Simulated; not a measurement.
Lv I, configuration [Rn] 5f14 6d10 7s2 7p4 (a chosen configuration; the ground configuration is not known).

All-electron calculation, Dirac Kohn-Sham, PBE, spin-unpolarised, spherical densities, finite nucleus; open shells fill j = l - 1/2 first; Fermi nuclear charge, rms radius 6.12 fm (estimated from 0.836 A^(1/3) + 0.57 fm). Program: a radial shooting solver on a logarithmic mesh with Libxc functionals.

Energy parts (hartree):
| part | energy |
|---|---|
| total | -52239.4083 |
| kinetic | 77911.8276 |
| electron-nucleus | -147743.4250 |
| Hartree | 18349.1800 |
| exchange-correlation | -756.9910 |

Orbitals (lengths in bohr, moments of r in powers of bohr; r(90%) holds 90 % of the orbital's charge):
| orbital | occ. | eigenvalue (hartree) | <r> | r(90%) | small-component weight |
|---|---|---|---|---|---|
| 1s1/2 | 2 | -7753.343 | 0.009155 | 0.0176 | 2.26e-01 |
| 2s1/2 | 2 | -1604.049 | 0.03748 | 0.0610 | 5.63e-02 |
| 2p1/2 | 2 | -1569.976 | 0.02864 | 0.0509 | 5.73e-02 |
| 2p3/2 | 4 | -1080.532 | 0.04281 | 0.0699 | 4.19e-02 |
| 3s1/2 | 2 | -433.6186 | 0.1000 | 0.149 | 1.98e-02 |
| 3p1/2 | 2 | -415.5092 | 0.09192 | 0.141 | 2.00e-02 |
| 3p3/2 | 4 | -296.4207 | 0.1172 | 0.176 | 1.54e-02 |
| 3d3/2 | 4 | -266.6751 | 0.09964 | 0.155 | 1.53e-02 |
| 3d5/2 | 6 | -247.3276 | 0.1063 | 0.164 | 1.44e-02 |
| 4s1/2 | 2 | -126.2972 | 0.2148 | 0.309 | 7.80e-03 |
| 4p1/2 | 2 | -117.0889 | 0.2096 | 0.305 | 7.76e-03 |
| 4p3/2 | 4 | -82.75301 | 0.2552 | 0.368 | 5.99e-03 |
| 4d3/2 | 4 | -68.16073 | 0.2462 | 0.363 | 5.75e-03 |
| 4d5/2 | 6 | -62.85075 | 0.2579 | 0.379 | 5.41e-03 |
| 4f5/2 | 6 | -43.75800 | 0.2368 | 0.360 | 5.05e-03 |
| 4f7/2 | 8 | -42.17741 | 0.2423 | 0.367 | 4.90e-03 |
| 5s1/2 | 2 | -34.10709 | 0.4225 | 0.595 | 3.02e-03 |
| 5p1/2 | 2 | -29.86102 | 0.4271 | 0.606 | 2.92e-03 |
| 5p3/2 | 4 | -19.77587 | 0.5146 | 0.728 | 2.19e-03 |
| 5d3/2 | 4 | -13.52190 | 0.5396 | 0.776 | 1.95e-03 |
| 5d5/2 | 6 | -12.13343 | 0.5646 | 0.811 | 1.81e-03 |
| 5f5/2 | 6 | -4.66757 | 0.6346 | 0.947 | 1.38e-03 |
| 5f7/2 | 8 | -4.35423 | 0.6494 | 0.969 | 1.33e-03 |
| 6s1/2 | 2 | -6.87547 | 0.8447 | 1.18 | 9.58e-04 |
| 6p1/2 | 2 | -5.25273 | 0.8906 | 1.26 | 8.63e-04 |
| 6p3/2 | 4 | -2.95019 | 1.109 | 1.57 | 5.72e-04 |
| 6d3/2 | 4 | -1.02756 | 1.364 | 2.00 | 3.76e-04 |
| 6d5/2 | 6 | -0.82405 | 1.459 | 2.15 | 3.29e-04 |
| 7s1/2 | 2 | -0.73817 | 1.982 | 2.85 | 1.80e-04 |
| 7p1/2 | 2 | -0.35742 | 2.369 | 3.50 | 1.23e-04 |
| 7p3/2 | 2 | -0.13166 | 3.458 | 5.27 | 5.29e-05 |

The highest occupied level is 7p3/2 at -3.583 eV. The density falls to 0.001 e/bohr^3 at r = 4.84 bohr.

Timing: the calculation behind this took 0.23 s (wall time) on one thread (processor not recorded).
